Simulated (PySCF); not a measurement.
TiCp*F3, C10H15F3Ti (singlet state).
Bonds: Ti1–C3, Ti1–C4, Ti1–C6, Ti1–C8, Ti1–C10, Ti1–F27, Ti1–F28, Ti1–F29, C2–C3, C3–C4, C3–C10, C4–C5, C4–C6, C6–C7, C6–C8, C8–C9, C8–C10, C10–C11. Hydrogens: H12, H13, H14 on C2; H15, H16, H17 on C5; H18, H19, H20 on C7; H21, H22, H23 on C9; H24, H25, H26 on C11.

A GFN2-xTB structure with every atom displaced at random (by about 0.03 Å) was refined with PBE0-D3(BJ)/def2-SVP geometry optimisation, gas phase (PySCF 2.14.0). Values at the start:

| coordinate | start |
| --- | --- |
| Ti1–C3 | 2.272 Å |
| Ti1–C8 | 2.303 Å |
| Ti1–C10 | 2.354 Å |
| Ti1–F27 | 1.664 Å |
| C2–C3 | 1.486 Å |
| C2–H12 | 1.114 Å |
| C3–C4 | 1.588 Å |
| Ti1–C3–C2 | 127.4° |
| C3–Ti1–C4 | 41.1° |
| C3–Ti1–F27 | 146.0° |
| C3–Ti1–F29 | 90.1° |
| C4–Ti1–F29 | 93.2° |
| C6–Ti1–F29 | 127.0° |
| C8–Ti1–F29 | 151.2° |
| C10–Ti1–F29 | 120.8° |
| C3–Ti1–C6–C4 | 43° |
| C3–Ti1–C8–C6 | 81° |
| C4–Ti1–C3–C2 | -117° |

Question: How do these coordinates change at the PBE0-D3(BJ)/def2-SVP level?

Answer: 
| coordinate | PBE0-D3(BJ)/def2-SVP (Å or °) | change |
| --- | --- | --- |
| C3–C4 | 1.429 | -0.159 |
| Ti1–F27 | 1.767 | +0.103 |
| Ti1–C3 | 2.348 | +0.076 |
| Ti1–C8 | 2.324 | +0.021 |
| C2–H12 | 1.102 | -0.012 |
| C2–C3 | 1.491 | +0.005 |
| Ti1–C10 | 2.349 | -0.005 |
| C8–Ti1–F29 | 143.5 | -7.7 |
| Ti1–C3–C2 | 119.9 | -7.5 |
| C3–Ti1–F27 | 139.0 | -7.0 |
| C3–Ti1–C4 | 35.5 | -5.6 |
| C6–Ti1–F29 | 121.3 | -5.7 |
| C10–Ti1–F29 | 115.2 | -5.6 |
| C3–Ti1–F29 | 85.1 | -5.0 |
| C4–Ti1–F29 | 88.4 | -4.8 |
| C3–Ti1–C6–C4 | 38 | -5 |
| C4–Ti1–C3–C2 | -120 | -3 |
| C3–Ti1–C8–C6 | 79 | -2 |

The energy falls by 2.088 eV over 23 energy and gradient evaluations, the largest force component goes from 0.1391 to 4.3e-04 Eh/bohr, and the atoms move by 0.242 Å rms after alignment. The bond that changes most is C3–C4 (both ends carbon bonded to 3 C and Ti), which shortens by 0.159 Å. Bonds longer at the end by more than 0.005 Å: 21 of 33; shorter: 11. Among the dihedrals that turn most is Ti1–C10–C11–H26, from 54° to 86°. Rotational constants go from 655.2, 650.1, 609.7 to 666.1, 656.6, 608.5 MHz.

The run used 288 basis functions and 175 SCF cycles in all. On Intel Xeon at 2.50 GHz, 2 threads, shared host, this took 48 min wall, 98 min CPU and 2.5 GiB of memory at its peak.

Whether it is a minimum is left open (no frequencies).
